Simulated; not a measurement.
A structure relaxed at PBE-D4/def2-SVP, charge 0, singlet:

Cartesian coordinates in Å:
```
Hf 1.246 1.008 -0.069
Br 2.105 2.569 1.711
Br 2.798 1.369 -2.019
O -0.765 0.785 0.961
C -1.287 1.506 0.051
C -2.745 1.832 0.016
O -0.499 1.952 -0.882
H -3.245 1.502 0.943
H -3.200 1.322 -0.859
H -2.877 2.921 -0.141
O 1.860 -0.849 0.805
C 1.170 -1.576 -0.024
C 1.213 -3.067 0.075
O 0.489 -0.964 -0.907
H 0.987 -3.374 1.116
H 2.246 -3.408 -0.144
H 0.504 -3.528 -0.634
```

(1) Give its formula, name or SMILES.

(2) Summarise the bond lengths by kind (pairs closer than 1.2 times the sum of covalent radii, bridged metal pairs left out).

Results:

(1) cis-HfBr2(OAc)2 (C₄H₆Br₂HfO₄).

(2) 4 × C–O 1.27 to 1.30 Å; 4 × Hf–O 2.14 to 2.27 Å; 2 × Br–Hf 2.52 Å; 2 × C–C 1.49 Å; 6 × C–H 1.10 to 1.11 Å. The metal has 6 neighbours: Br 2.52 Å, Br 2.52 Å, O 2.27 Å, O 2.14 Å, O 2.14 Å, O 2.27 Å.

In the def2 sets Hf takes a core potential; there is no spin–orbit coupling.

Cost: the PBE-D4/def2-SVP relaxation behind this (17 atoms in its input) needed 52 s on one NVIDIA H100 GPU, with 2 threads of AMD EPYC 7R13. The host and GPU were shared, so the time is rough. The program was a development build.
